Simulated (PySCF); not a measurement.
# A single-point calculation

[Lu(CO3)]+ (singlet in the valence; each metal's 4f electrons, 14 of them, lie in its core potential, out of spins and levels). PySCF 2.14.0, RKS BLYP, Lu lcecp-1-SVP with ECP60, O def2-SVP, C def2-SVP; non-relativistic Hamiltonian with scalar-relativistic core potentials where named; density fitting; no spin-orbit coupling. Purpose: level BLYP.

```python
mol = gto.M(atom='''
Lu    -0.00000    -0.00000    -0.35636
O      1.10256    -0.00000     1.26348
O     -1.10256     0.00000     1.26348
C     -0.00000     0.00000     2.09969
O     -0.00000    -0.00000     3.27211''',
    basis={'Lu': 'lcecp-1-SVP', 'O': 'def2-SVP', 'C': 'def2-SVP'},
    ecp={'Lu': 'lcecp-1-SVP'},
    charge=1, spin=0)
mf = dft.RKS(mol, xc='BLYP')
mf.grids.atom_grid = (75, 302)  # f atoms: unpruned, at least (60, 302)
mf = mf.density_fit()  # fitting sets: Lu AutoAux, O def2-universal-JKFIT, C def2-universal-JKFIT
mf.conv_tol = 1e-08; mf.max_cycle = 55
mf.kernel(dm0)  # dm0: converged density of the relaxed state
mf.nuc_grad_method().kernel()
```

Run from Python with OMP_NUM_THREADS=2; the lines above give its settings. Where DIIS fails, smearing, a level shift and second-order steps follow.
It took 5.3 s on 2 threads of Intel(R) Xeon(R) Platinum 8488C (Sapphire Rapids), with other jobs on the host, from an already converged density.

Q: Where do the frontier levels lie, over both spins?

A: HOMO -10.97 eV, LUMO -9.52 eV. The 4f levels lie in the core potential and are missing.

Q: What are the Mulliken charges and spins?

A: 
```tsv
atom	charge (e)	spin (e)
Lu1	1.273	0.000
O2	-0.301	0.000
O3	-0.301	0.000
C4	0.351	0.000
O5	-0.023	0.000
```

Q: What forces act on the atoms (eV/Å)?

A: 
```
Lu   0.00  0.00 -1.08
O    1.30  0.00 -0.24
O   -1.30  0.00 -0.24
C    0.00  0.00 -0.13
O    0.00  0.00  1.69
```
Forces carry noise of the integration grid, about 0.01 to 0.03 eV/Å.

The geometry was relaxed with PBE0 (Lu lcecp-1-SVP with ECP60, O def2-SVP, C def2-SVP).

An lcecp potential fixes the number of 4f electrons, so in runs with it no electron can move into or out of that shell.
